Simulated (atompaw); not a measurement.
How hard is this astatine PAW (atompaw) potential?

```
Element                 : At
Generator               : atompaw 4.2.0.5
Type                    : PAW
Functional              : PBE
Relativity              : scalar-relativistic
Frozen core             : [Xe] 4f14 5d10
Valence charge          : 7
Reference configuration : 6s2 6p2 (charge +3)
Partial waves           : 6s (bound): rc 2.20 bohr; 6s channel at -1.5 Ry: rc 1.90 bohr; 6p (bound): rc 2.20 bohr; 6p channel at 2.1 Ry: rc 2.20 bohr; 6d channel at 0.2 Ry: rc 2.20 bohr
Local potential         : troulliermartins scheme with l = 3 at 0 Ry, radius 1.90 bohr
Core correction         : smooth core density matched at 1.50 bohr
Augmentation charge     : besselshape compensation charge, radius 1.80 bohr; PAW radius 2.20 bohr; waves and projectors: custom polynom2 7 10 vanderbiltortho
```

The pseudo-atom Hamiltonian at the reference potential is diagonalised in spherical Bessel functions j_l(qr) that vanish at 20 bohr, with q² up to the cutoff. All-electron valence levels (Ry): 6s -3.4754, 6p -2.3742.

Q: How do the lowest levels (Ry) of each channel move with the cutoff, and are there ghosts?

A:

```csv
cutoff (Ry),s #1,s #2,s #3,p #1,p #2,d #1,f #1,Σ f·Δε (mRy)
8,-3.4766,-1.5396,-0.9819,-2.3718,-0.9774,-1.2858,-0.8025,7.1
10,-3.4769,-2.6844,-1.2440,-2.3724,-0.9775,-1.2919,-0.8212,6.7
12,-4.9486,-3.4752,-1.2826,-2.3733,-0.9777,-1.2980,-0.8380,2.2
15,-7.7212,-3.4753,-1.2909,-2.3741,-0.9781,-1.3029,-0.8615,0.4
18,-11.5690,-3.4753,-1.2929,-2.3742,-0.9783,-1.3077,-0.8769,0.1
21,-13.3102,-3.4754,-1.2930,-2.3742,-0.9783,-1.3099,-0.8925,0.1
400,-15.3703,-3.4754,-1.2930,-2.5684,-2.3742,-1.3211,-0.9732,0.0
```

Result: ghost states, extra bound levels that the all-electron valence spectrum of the same l lacks: s at -209.1 eV, p at -34.9 eV (a true bound ghost makes a file unfit for plane-wave use); 10 mRy is reached at 6 Ry and 1 mRy at 15 Ry.

Run time: the atompaw run behind this took 17 s (wall time) on one thread (processor not recorded).
